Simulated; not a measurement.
Ds-, 111 electrons, occupied as [Rn] 5f14 6d9 7s2.

Method: scalar-relativistic Kohn-Sham, LDA (Slater exchange, Perdew-Wang correlation), spin-polarised, spherical densities, finite nucleus; open shells are filled with parallel spins first (spin-orbit coupling, left out, can overturn this in heavy ions); Fermi nuclear charge, rms radius 6.05 fm (estimated from 0.836 A^(1/3) + 0.57 fm); hard spherical wall at 15 bohr; computed with a radial shooting solver on a logarithmic mesh with Libxc functionals.

Energy parts (Ry):
total: -89306.8300
kinetic: 116301.7198
electron-nucleus: -236434.0551
Hartree: 32102.8828
exchange-correlation: -1277.3775

Orbitals (lengths in bohr, moments of r in powers of bohr; <r^-3> diverges for s and p1/2):
orbital  occ.  eigenvalue (Ry)    <r^-3>      <r>
1s up       1        -13434.07         -  0.01016
1s down     1        -13434.07         -  0.01016
2s up       1        -2709.512         -  0.04265
2s down     1        -2709.510         -  0.04265
2p up       3        -2063.531    106300  0.04256
2p down     3        -2063.529    106300  0.04256
3s up       1        -721.6024         -   0.1111
3s down     1        -721.6013         -   0.1111
3p up       3        -548.7804     27750   0.1202
3p down     3        -548.7793     27750   0.1202
3d up       5        -439.4461      2504   0.1107
3d down     5        -439.4445      2504   0.1107
4s up       1        -203.0308         -   0.2372
4s down     1        -203.0289         -   0.2372
4p up       3        -147.0550      7986   0.2649
4p down     3        -147.0532      7986   0.2649
4d up       5        -105.4587     677.8   0.2735
4d down     5        -105.4567     677.8   0.2735
4f up       7        -66.20942     158.9   0.2602
4f down     7        -66.20748     158.9   0.2602
5s up       1        -50.90968         -   0.4696
5s down     1        -50.90574         -   0.4696
5p up       3        -32.32882      2256   0.5418
5p down     3        -32.32503      2256   0.5418
5d up       5        -17.32276     167.3   0.6138
5d down     5        -17.31852     167.3   0.6137
5f up       7         -3.58482     27.29   0.7523
5f down     7         -3.57665     27.33   0.7516
6s up       1         -8.19377         -   0.9743
6s down     1         -8.17718         -   0.9735
6p up       3         -3.37993     423.0    1.228
6p down     3         -3.35177     424.7    1.227
6d up       5          0.07118     14.44    2.033
6d down     4          0.10252     14.23    2.070
6f up       0          0.37167  0.001223    10.43
6f down     0          0.37139  0.001219    10.43
7s up       1         -0.11822         -    2.811
7s down     1         -0.09604         -    2.854
7p up       0          0.23837     2.406    8.230
7p down     0          0.23913     2.116    8.317
7d up       0          0.30689    0.1820    9.922
7d down     0          0.30693    0.2266    9.917

The highest occupied level is 6d down at 1.395 eV. The density falls to 0.001 e/bohr^3 at r = 4.84 bohr. The spin density at the nucleus is 9.82 e/bohr^3 (1s -0.27, 2s -1.82, 3s 0.55, 4s 0.74, 5s -0.19, 6s -26.89, 7s 37.70).

Timing: the calculation behind this needed 0.42 s of wall time on one thread (processor not recorded).
